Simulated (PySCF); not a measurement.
Compound: C5H8O2Si.
Cartesian coordinates in Å at the PBE0-D3(BJ)/def2-SVP level; atoms count from 1:
```xyz
16
C5H8O2Si angstrom
C      3.3259    0.7199    0.4310
C      2.1478   -0.1056    0.2243
C      1.1626   -0.7897    0.0568
C     -0.0112   -1.6206   -0.1615
C     -1.2880   -0.8670   -0.4741
O     -2.1058   -1.2443   -1.2744
O     -1.4556    0.2391    0.2477
Si    -2.8879    1.1466   -0.0380
H      3.9507    0.3238    1.2468
H      3.0434    1.7509    0.6956
H      3.9471    0.7641   -0.4771
H     -0.2221   -2.2210    0.7426
H      0.1448   -2.3365   -0.9821
H     -4.0852    0.3377    0.3117
H     -2.7426    2.2930    0.8962
H     -2.9281    1.6160   -1.4473
```

Computed with PBE0-D3(BJ)/def2-SVP geometry optimisation, gas phase (PySCF 2.14.0).

Masses are those of the commonest isotopes; rigid-rotor values at the optimised geometry. The values belong to one conformer with, in the numbering `[CH3:1][C:2]#[C:3][CH2:4][C:5](=[O:6])[O:7][SiH3:8]`, C3–C4–C5–O6 142°, C4–C5–O7–Si8 180°.

(1) What are A, B and C (MHz)?

(2) Classify the top.

(3) What does the inertial defect say?

(4) List the rotational levels J(Ka,Kc) to J = 2 (cm⁻¹).

(5) Which types of transition are allowed, and where do some lines up to J = 2 fall?

(6) Estimate the classical rotational partition function at 10 K, 298.15 K and 500 K.

## Answers

(1) Ia = 165.00, Ib = 621.64, Ic = 754.62 u·Å²; 505379 MHz·u·Å²/I gives A = 3063, B = 813.0, C = 669.7 MHz.

(2) An asymmetric top; Ray's κ = -0.880.

(3) Not planar: Δ = Ic − Ia − Ib = -32.02 u·Å². For a rigid frame Δ = −2 Σ m c², so Σ m c² = 16.01 u·Å² lies off the ab plane: 6.97 from hydrogen and 9.04 from heavier atoms. The atom farthest from that plane is 1.48 Å away.

(4) Above 0(0,0):
J = 1: 1(0,1) 0.0495, 1(1,1) 0.1245, 1(1,0) 0.1293
J = 2: 2(0,2) 0.1482, 2(1,2) 0.2186, 2(1,1) 0.2330, 2(2,1) 0.4581, 2(2,0) 0.4584
The levels of one J sum to (2J + 1)J(J + 1)(A + B + C)/3.

(5) The dipole components are |μa| = 1.28 D, |μb| = 1.28 D, |μc| = 0.64 D. The squared components, which scale the intensities, stand as 0.99 : 1.00 : 0.25 (a : b : c). Some lines, for components of 0.1 D or more:

```csv
type,branch,"J(Ka,Kc)",MHz,lower level (cm⁻¹)
b,R,"2(0,2) ← 1(1,1)",709,0.125
a,R,"1(0,1) ← 0(0,0)",1483,0.000
c,Q,"1(1,1) ← 1(0,1)",2250,0.049
b,Q,"2(1,1) ← 2(0,2)",2543,0.148
a,R,"2(1,2) ← 1(1,1)",2822,0.125
a,R,"2(0,2) ← 1(0,1)",2959,0.049
a,R,"2(1,1) ← 1(1,0)",3109,0.129
b,R,"1(1,1) ← 0(0,0)",3733,0.000
c,R,"2(1,1) ← 1(0,1)",5502,0.049
c,Q,"2(2,1) ← 2(1,1)",6750,0.233
b,Q,"2(2,1) ← 2(1,2)",7180,0.219
b,R,"2(2,1) ← 1(1,0)",9859,0.129
c,R,"2(2,0) ← 1(1,0)",9865,0.129
b,R,"2(2,0) ← 1(1,1)",10009,0.125
```

(6) Point group C1, symmetry number σ = 1; q = (√π/σ)·√((kT/h)³/(ABC)), k/h = 20836.6 MHz/K: 4130 at 10 K, 672000 at 298.15 K, 1460000 at 500 K.

No frequency check. Constants of a rigid frame at the computed geometry: no zero-point averaging, no centrifugal distortion. A rigid rotor knows nothing of internal rotation, which can split or shift real lines.

Run time: the PBE0-D3(BJ)/def2-SVP geometry optimisation behind this (16 atoms in its input) took 2.8 min of wall time on one thread of Arm Neoverse V2, with a peak memory of 0.69 GiB. The host was shared, so the time is rough.
